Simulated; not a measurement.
Task: The mean radii <r> (bohr) of the occupied orbitals of an atom or ion are listed with their occupations. All-electron calculation, non-relativistic Kohn-Sham, BLYP, spin-polarised, spherical densities, point nucleus. Program: a radial shooting solver on a logarithmic mesh with Libxc functionals.

| orbital | occ. | <r> |
|---|---|---|
| 1s up | 1 | 0.01453 |
| 1s down | 1 | 0.01453 |
| 2s up | 1 | 0.06052 |
| 2s down | 1 | 0.06052 |
| 2p up | 3 | 0.05096 |
| 2p down | 3 | 0.05096 |
| 3s up | 1 | 0.1493 |
| 3s down | 1 | 0.1493 |
| 3p up | 3 | 0.1411 |
| 3p down | 3 | 0.1411 |
| 3d up | 5 | 0.1216 |
| 3d down | 5 | 0.1216 |
| 4s up | 1 | 0.3117 |
| 4s down | 1 | 0.3117 |
| 4p up | 3 | 0.3092 |
| 4p down | 3 | 0.3092 |
| 4d up | 5 | 0.3015 |
| 4d down | 5 | 0.3015 |
| 4f up | 7 | 0.2813 |
| 4f down | 7 | 0.2813 |
| 5s up | 1 | 0.6230 |
| 5s down | 1 | 0.6230 |
| 5p up | 3 | 0.6425 |
| 5p down | 3 | 0.6425 |
| 5d up | 5 | 0.6931 |
| 5d down | 5 | 0.6930 |
| 6s up | 1 | 1.388 |
| 6s down | 1 | 1.387 |
| 5f up | 7 | 0.8783 |
| 5f down | 7 | 0.8779 |
| 6p up | 3 | 1.537 |
| 6p down | 3 | 1.534 |
| 7s up | 1 | 3.147 |

Name the element and its charge. Open shells, if any, are filled with parallel spins first.

Result: Z = 104, rutherfordium, charge +3: Rf3+ in [Rn] 5f14 7s1. The 1s radius gives Z: for a bare nucleus <r> = 1.5/Z, 0.01442 bohr for Z = 104, and screening makes it slightly larger (0.01453 here). The occupations add up to 101, and the charge is Z minus that.

Timing: the calculation behind this took 0.38 s of wall time on one thread (processor not recorded).
